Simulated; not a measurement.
Values are calculated unless marked as measured or tabulated.
Q: Coulomb parameter of the 5f shell of the californium ion Cf3+ in the model configuration [Rn] 5f8 7p1, as a second difference U = [E(n + 0.25) + E(n - 0.25) - 2 E(n)] / (0.25)^2 with all orbitals relaxed. "Bare": the charge of the atom changes with n. "Screened": the 7p shell takes up the change at fixed total charge, which measures U(5f,5f) + U(7p,7p) - 2 U(5f,7p). Level of theory: Dirac Kohn-Sham, PBE, spin-unpolarised, spherical densities, point nucleus; open shells are shared between the two j in proportion to 2j + 1 (a radial shooting solver on a logarithmic mesh with Libxc functionals). Estimate both.

A: U(bare) = 15.823 eV, U(screened by 7p) = 5.979 eV.

Run times: 5 timed runs behind this took 0.3 to 0.44 s of wall time each (median 0.39 s), on one thread (processor not recorded).
